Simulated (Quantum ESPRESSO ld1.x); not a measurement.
Q: The mean radii <r> (bohr) of the occupied orbitals of an atom or ion are listed with their occupations. All-electron calculation, non-relativistic Kohn-Sham, LDA (Slater exchange, VWN5 correlation), spin-unpolarised, spherical densities, point nucleus. Program: ld1.x of Quantum ESPRESSO 7.5.

orbital  occ.      <r>
1s          2  0.01740
2s          2  0.07298
2p          6  0.06157
3s          2   0.1813
3p          6   0.1721
3d         10   0.1495
4s          2   0.3680
4p          6   0.3648
4d         10   0.3545
4f          2   0.3266

Name the element and its charge.

A: Z = 87, francium, charge +39: Fr39+ in [Kr] 4d10 4f2. The 1s radius gives Z: for a bare nucleus <r> = 1.5/Z, 0.01724 bohr for Z = 87, and screening makes it slightly larger (0.01740 here). The occupations add up to 48, and the charge is Z minus that.

Timing: the calculation behind this took 0.91 s (wall time) on one thread (processor not recorded).
